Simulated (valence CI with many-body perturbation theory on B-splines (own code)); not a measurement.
## E1 line list for Md XCVI

Calculated by configuration interaction combined with many-body perturbation theory (CI+MBPT): four valence electrons over a frozen Dirac-Fock core [He], a basis of 11 s, 11 p, 10 d, 8 f, 5 g, 2 h functions for each j, with the one-electron correlation potential Σ1 (screened to all orders), the two-electron term Σ2, the three-electron term Σ3, Breit, model QED; selected single and double excitations, second order for the rest, scaled by the run's own slope (own B-spline code, finite nucleus).

No measured spectrum was set against this ion. As an estimate, large intervals hold to a few tenths of a per cent, small ones and those within an open d or f shell to about a per cent. Among the levels kept, up to 1000 cm⁻¹ of a level comes from second order outside the variational space, and about a tenth of that is noise between levels of different J, which matters for small intervals.

Lines 51 to 100 of 560 in falling wavelength, among levels below 271270 × 10³ cm⁻¹, chosen from the strongest by gf and those to the six lowest levels. Wavelengths and rates use the calculated energies. Electric multipoles are in the length gauge with retardation, E1 and E2 with the static RPA response of the core. Weak lines are less certain than strong ones. Lines between different terms over intervals too small for the method are left out, as are lines whose strength nearly cancels. The highest levels of a list are the least certain.

Levels are named by their leading jj configuration (3d3/2^4 stands for four electrons in 3d with j = 3/2), which in mixed levels can hold well under half, so a name can repeat and another be missing. Letters in brackets count levels of one name in rising energy.

```csv
λ vac (Å),Upper,Lower,A (s⁻¹),log gf,Branch %
22.27,(2s 2p1/2 2p3/2 3d5/2) J=2 [b],(2s 2p1/2 2p3/2 3p3/2) J=2 [b],2.74e+11,-0.99,0.0
21.89,(2s^2 2p3/2 3d5/2) J=2,(2s^2 2p3/2 3p3/2) J=1,4.30e+11,-0.81,0.0
21.60,(2s 2p1/2 2p3/2 3d5/2) J=3 [a],(2s 2p1/2 2p3/2 3p3/2) J=3 [a],1.39e+11,-1.17,0.0
21.56,(2p1/2^2 2p3/2 3d5/2) J=3,(2p1/2^2 2p3/2 3p3/2) J=3,1.73e+11,-1.07,0.0
21.55,(2s 2p1/2 2p3/2 3d5/2) J=4 [b],(2s 2p1/2 2p3/2 3p3/2) J=4,1.95e+11,-0.91,0.0
21.25,(2s 2p1/2 2p3/2 3d5/2) J=1 [a],(2s 2p1/2 2p3/2 3p3/2) J=1 [a],3.44e+11,-1.16,0.0
21.20,(2p1/2^2 2p3/2 3d5/2) J=1,(2p1/2^2 2p3/2 3p3/2) J=1,4.60e+11,-1.03,0.0
21.19,(2s^2 2p3/2 3d5/2) J=3,(2s^2 2p3/2 3p3/2) J=3,1.77e+11,-1.08,0.0
21.05,(2p1/2^2 2p3/2 3p3/2) J=1,(2s 2p1/2 2p3/2 3p3/2) J=1 [b],3.35e+11,-1.18,0.0
20.79,(2s 2p1/2 2p3/2^2) J=1 [a],(2s^2 2p3/2^2) J=2,6.06e+10,-1.93,0.0
20.75,(2s 2p1/2 2p3/2^2) J=2 [b],(2s^2 2p3/2^2) J=2,4.40e+10,-1.85,0.0
20.40,(2s^2 2p3/2 3d5/2) J=1,(2s^2 2p3/2 3p3/2) J=1,4.51e+11,-1.07,0.0
19.79,(2p1/2^2 2p3/2 3d5/2) J=4,(2s 2p1/2 2p3/2 3d5/2) J=5,1.42e+11,-1.12,0.0
19.34,(2s 2p1/2^2 2p3/2) J=1,(2s^2 2p1/2 2p3/2) J=2,1.18e+11,-1.70,0.0
18.93,(2s 2p1/2^2 2p3/2) J=1,(2s^2 2p1/2 2p3/2) J=1,2.50e+10,-2.40,0.0
15.16,(2s^2 2p1/2 4d3/2) J=1,(2s^2 2p1/2 4p1/2) J=0,5.35e+12,-0.26,0.1
14.94,(2s 2p1/2^2 4d3/2) J=1,(2s 2p1/2^2 4p1/2) J=1,2.81e+12,-0.55,0.3
14.91,(2s 2p1/2^2 4d3/2) J=2,(2s 2p1/2^2 4p1/2) J=1,8.29e+12,0.14,0.8
14.91,(2s 2p1/2^2 4d3/2) J=1,(2s 2p1/2^2 4p1/2) J=0,5.58e+12,-0.25,0.6
14.88,(2s^2 2p1/2 4d3/2) J=2,(2s^2 2p1/2 4p1/2) J=1,8.43e+12,0.15,1.1
14.77,(2s 2p1/2^2 4p3/2) J=1,(2s 2p1/2^2 4s) J=0,6.60e+12,-0.19,0.7
14.68,(2s^2 2p1/2 4d3/2) J=1,(2s^2 2p1/2 4p1/2) J=1,3.00e+12,-0.54,0.1
14.56,(2s^2 2p1/2 4p3/2) J=1,(2s^2 2p1/2 4s) J=1,3.44e+12,-0.48,1.9
14.54,(2s^2 2p1/2 4p3/2) J=2,(2s^2 2p1/2 4s) J=1,1.03e+13,0.21,5.6
14.52,(2s^2 2p1/2 4p3/2) J=1,(2s^2 2p1/2 4s) J=0,6.87e+12,-0.19,3.7
14.49,(2s 2p1/2^2 4p3/2) J=2,(2s 2p1/2^2 4s) J=1,1.02e+13,0.21,5.0
14.44,(2s 2p1/2^2 4p3/2) J=1,(2s 2p1/2^2 4s) J=1,3.51e+12,-0.48,0.4
6.384,(2s 2p1/2 2p3/2 3p3/2) J=3 [b],(2s 2p1/2 2p3/2 3s) J=2 [c],2.79e+12,-0.92,0.4
6.364,(2s 2p1/2 2p3/2 3p3/2) J=1 [b],(2s 2p1/2 2p3/2 3s) J=2 [c],3.63e+12,-1.18,0.2
6.334,(2s 2p1/2 2p3/2 3d3/2) J=3 [b],(2s 2p1/2 2p3/2 3p1/2) J=2 [b],1.31e+13,-0.26,0.2
6.332,(2s 2p1/2 2p3/2 3d3/2) J=2 [d],(2s 2p1/2 2p3/2 3p1/2) J=1 [c],1.52e+13,-0.34,0.3
6.317,(2s^2 2p1/2 3d3/2) J=1,(2s^2 2p1/2 3p1/2) J=0,1.67e+13,-0.52,0.2
6.317,(2s 2p1/2 2p3/2 3d3/2) J=1 [d],(2s 2p1/2 2p3/2 3p1/2) J=1 [c],1.33e+13,-0.62,0.2
6.296,(2s 2p1/2 2p3/2 3d3/2) J=2 [b],(2s 2p1/2 2p3/2 3p1/2) J=2 [b],1.67e+13,-0.31,0.2
6.276,(2s 2p1/2 2p3/2 3d3/2) J=0 [b],(2s 2p1/2 2p3/2 3p1/2) J=1 [c],1.67e+13,-1.01,0.2
6.246,(2s 2p1/2 2p3/2 3d3/2) J=1 [b],(2s 2p1/2 2p3/2 3p1/2) J=2 [b],2.10e+13,-0.43,0.3
6.222,(2s 2p1/2 2p3/2 3d5/2) J=1 [b],(2p1/2^2 2p3/2 3s) J=1,6.14e+12,-0.97,0.1
6.203,(2s 2p1/2 2p3/2 3d3/2) J=3 [a],(2s 2p1/2 2p3/2 3p1/2) J=3,2.56e+12,-0.99,0.1
6.182,(2s^2 2p3/2 3d3/2) J=2,(2s^2 2p3/2 3p1/2) J=1,1.34e+13,-0.42,0.2
6.179,(2s^2 2p3/2 3d3/2) J=2,(2s^2 2p3/2 3p1/2) J=2,1.32e+13,-0.42,0.2
6.173,(2s 2p1/2 2p3/2 3p3/2) J=2 [a],(2s 2p1/2 2p3/2 3s) J=2 [b],6.87e+12,-0.71,0.8
6.172,(2p1/2^2 2p3/2 3d3/2) J=2,(2p1/2^2 2p3/2 3p1/2) J=1,1.38e+13,-0.40,1.3
6.171,(2s 2p1/2^2 3d3/2) J=1,(2s 2p1/2^2 3p1/2) J=0,1.84e+13,-0.50,2.0
6.168,(2p1/2^2 2p3/2 3d3/2) J=2,(2p1/2^2 2p3/2 3p1/2) J=2,1.37e+13,-0.41,1.3
6.156,(2s^2 2p3/2 3d3/2) J=3,(2s^2 2p3/2 3p1/2) J=2,2.64e+13,0.02,0.5
6.156,(2s 2p1/2^2 3d3/2) J=1,(2s 2p1/2^2 3p1/2) J=1,9.45e+12,-0.79,1.0
6.149,(2s 2p1/2 2p3/2 3d3/2) J=2 [a],(2s 2p1/2 2p3/2 3p1/2) J=2 [a],1.29e+13,-0.44,0.6
6.145,(2s 2p1/2^2 3d3/2) J=2,(2s 2p1/2^2 3p1/2) J=1,2.76e+13,-0.11,2.6
6.142,(2s 2p1/2^2 3p3/2) J=1,(2s 2p1/2^2 3s) J=0,2.60e+13,-0.36,1.9
6.136,(2p1/2^2 2p3/2 3d3/2) J=3,(2p1/2^2 2p3/2 3p1/2) J=2,2.79e+13,0.04,3.8
```

Run time: the run behind this needed 76 s on one thread of AMD EPYC 7R43 (Zen 3). The host was shared with other jobs, which can slow a run.
